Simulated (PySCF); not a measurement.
**Computed structure and properties of [Eu(HCN)4]3+**

System: [Eu(HCN)4]3+ (singlet in the valence; each metal's 4f electrons, 6 of them, lie in its core potential, out of spins and levels); start: template (Td). Method: PySCF 2.14.0, RKS r2SCAN, Eu lcecp-1-SVP with ECP52, N def2-SVP, C def2-SVP, H def2-SVP; non-relativistic Hamiltonian with scalar-relativistic core potentials where named; density fitting; no spin-orbit coupling.

Input of the relaxation:

```python
mol = gto.M(atom='''
Eu     0.00000    -0.00000     0.00000
N      1.46940     1.46940     1.46940
C      2.13910     2.13910     2.13910
H      2.75680     2.75680     2.75680
N     -1.46940    -1.46940     1.46940
C     -2.13910    -2.13910     2.13910
H     -2.75680    -2.75680     2.75680
N      1.46940    -1.46940    -1.46940
C      2.13910    -2.13910    -2.13910
H      2.75680    -2.75680    -2.75680
N     -1.46940     1.46940    -1.46940
C     -2.13910     2.13910    -2.13910
H     -2.75680     2.75680    -2.75680''',
    basis={'Eu': 'lcecp-1-SVP', 'N': 'def2-SVP', 'C': 'def2-SVP', 'H': 'def2-SVP'},
    ecp={'Eu': 'lcecp-1-SVP'},
    charge=3, spin=0)
mf = dft.RKS(mol, xc='R2SCAN')
mf.grids.atom_grid = (50, 194)  # f atoms: unpruned, at least (60, 302)
mf = mf.density_fit()  # fitting sets: Eu AutoAux, N def2-universal-JKFIT, C def2-universal-JKFIT, H def2-universal-JKFIT
mf.conv_tol = 1e-08; mf.max_cycle = 55
mf.kernel(dm0)  # dm0: converged density of the start geometry
# quasi-Newton relaxation in Cartesian coordinates to a largest gradient under 0.00045 Eh/bohr, steps kept in the point group
```

Run from Python with OMP_NUM_THREADS=4; the lines above give its settings. Where DIIS fails, smearing, a level shift and second-order steps follow.
It took 60 s on 4 threads of Arm Neoverse V1 (shared host), from the converged density of the start.

Course of the relaxation:

```csv
step,energy above end (eV),largest force component within the symmetry (eV/Å)
0,0.3766,0.774
1,0.1730,0.384
2,0.0453,0.224
3,0.0062,0.411
4,0.0001,0.126
5,0.0003,0.010
6,0.0000,0.002
```

Relaxed geometry (Td):

```xyz
13

Eu    0.0000    0.0000    0.0000
N     1.3881    1.3881    1.3881
C     2.0574    2.0574    2.0574
H     2.6919    2.6919    2.6919
N    -1.3881   -1.3881    1.3881
C    -2.0574   -2.0574    2.0574
H    -2.6919   -2.6919    2.6919
N     1.3881   -1.3881   -1.3881
C     2.0574   -2.0574   -2.0574
H     2.6919   -2.6919   -2.6919
N    -1.3881    1.3881   -1.3881
C    -2.0574    2.0574   -2.0574
H    -2.6919    2.6919   -2.6919
```

```tsv
contact	Å
Eu1–N2 (HCN)	2.404
Eu1–N5 (HCN)	2.404
Eu1–N8 (HCN)	2.404
Eu1–N11 (HCN)	2.404
```

On the finer grid (75, 302):

```yaml
HOMO: -21.80 eV
LUMO: -15.21 eV
Dipole_about_the_centre_of_mass: 0.00 D
Set_of_Mulliken_populations_of_Eu1_outside_the_core_potential: s 2.18, p 6.16, d 0.74, f 0.05
D3_BJ_dispersion_energy_not_in_the_energies: -0.087 eV
```

| atom | Mulliken (e) | Löwdin (e) | spin (e) |
| --- | --- | --- | --- |
| Eu1 | 1.88 | 1.23 | 0.00 |
| N2 | -0.22 | -0.07 | 0.00 |
| C3 | 0.23 | 0.37 | 0.00 |
| H4 | 0.26 | 0.14 | 0.00 |
| N5 | -0.22 | -0.07 | 0.00 |
| C6 | 0.23 | 0.37 | 0.00 |
| H7 | 0.26 | 0.14 | 0.00 |
| N8 | -0.22 | -0.07 | 0.00 |
| C9 | 0.23 | 0.37 | 0.00 |
| H10 | 0.26 | 0.14 | 0.00 |
| N11 | -0.22 | -0.07 | 0.00 |
| C12 | 0.23 | 0.37 | 0.00 |
| H13 | 0.26 | 0.14 | 0.00 |

The 4f levels lie in the core potential and are missing. Their spin isn't counted.

No frequency check is given here. The steps kept the symmetry Td of the start, so a lower state may lie off it.

Taking off one HCN (charge 0, singlet; the rest: singlet) in vacuum, both parts rigid, costs 3.19 eV; the small basis without counterpoise inflates it. Parting with an electron moved from the ligand to the metal can be far cheaper, even downhill.

Rigid scan of HCN along the line from its metal, all other atoms held (where the atom bridges, its other bond changes as well):

| distance to N2 (Å) | energy (eV) |
| --- | --- |
| 2.10 | 0.527 |
| 2.20 | 0.198 |
| 2.30 | 0.040 |
| 2.40 | 0.000 |
| 2.50 | 0.039 |
| 2.60 | 0.130 |
| 2.80 | 0.393 |

One start shape was tried, so this needn't be the lowest isomer.

An lcecp potential fixes the number of 4f electrons, so in runs with it no electron can move into or out of that shell.
